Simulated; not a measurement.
Species: U3+. Configuration: [Rn] 5f3 (the NIST ground configuration).

Calculated with a radial shooting solver on a logarithmic mesh with Libxc functionals: scalar-relativistic Kohn-Sham, LDA (Slater exchange, Perdew-Wang correlation), spin-polarised, spherical densities, finite nucleus; open shells are filled with parallel spins first (spin-orbit coupling, left out, can overturn this in heavy ions); Fermi nuclear charge, rms radius 5.8571 fm.

Energy parts (hartree):
| part | energy |
|---|---|
| total | -27946.1691 |
| kinetic | 32808.6641 |
| electron-nucleus | -70632.2021 |
| Hartree | 10334.6432 |
| exchange-correlation | -457.2743 |

Orbitals (lengths in bohr, moments of r in powers of bohr; <r^-3> diverges for s and p1/2; r(90%) holds 90 % of the orbital's charge):
orbital  occ.  eigenvalue (hartree)  <r^-3>  r(90%)
1s down     1             -4257.663       -  0.0253
1s up       1             -4257.663       -  0.0253
2s up       1             -796.9215       -  0.0896
2s down     1             -796.9211       -  0.0896
2p up       3             -663.0417   47450  0.0874
2p down     3             -663.0413   47450  0.0874
3s up       1             -201.8410       -   0.217
3s down     1             -201.8315       -   0.217
3p up       3             -164.6537   11510   0.228
3p down     3             -164.6439   11510   0.228
3d up       5             -132.2052    1280   0.214
3d down     5             -132.1974    1280   0.214
4s up       1             -52.02148       -   0.458
4s down     1             -52.01427       -   0.458
4p up       3             -39.86277    3026   0.498
4p down     3             -39.85614    3026   0.498
4d up       5             -27.57882   306.7   0.530
4d down     5             -27.57159   306.7   0.530
4f up       7             -14.54957   68.47   0.550
4f down     7             -14.53935   68.48   0.550
5s up       1             -12.23498       -   0.942
5s down     1             -12.20112       -   0.941
5p up       3              -8.46686   717.7    1.07
5p down     3              -8.42314   721.1    1.07
5d up       5              -4.49713   58.93    1.29
5d down     5              -4.44284   59.31    1.29
6s up       1              -2.62307       -    2.07
6s down     1              -2.56501       -    2.08
6p up       3              -1.70115   121.3    2.54
6p down     3              -1.65474   118.3    2.57
5f up       3              -0.97850   5.751    2.24
5f down     0              -0.92201   5.666    2.29

The highest occupied level is 5f up at -26.626 eV. The density falls to 0.001 e/bohr^3 at r = 3.59 bohr. Summed over all electrons, <r^2> = 51.99 bohr^2, which gives a Langevin (diamagnetic) susceptibility term of -41.2 x 10^-6 cm^3/mol. Spin moment in Bohr magnetons: 3. The spin density at the nucleus is -9.38 e/bohr^3 (1s 0.02, 2s -1.02, 3s -4.81, 4s 3.72, 5s -23.60, 6s 16.31). For comparison, the ionisation energy in NIST's Atomic Spectra Database is 37 eV (measured). In exact Kohn-Sham theory the highest level is minus the ionisation energy, but local and semilocal functionals leave it too shallow, through self-interaction and a potential that decays too fast; potentials with the right tail come closer.

Run time: the run behind this took 0.41 s of wall time on one thread (processor not recorded).
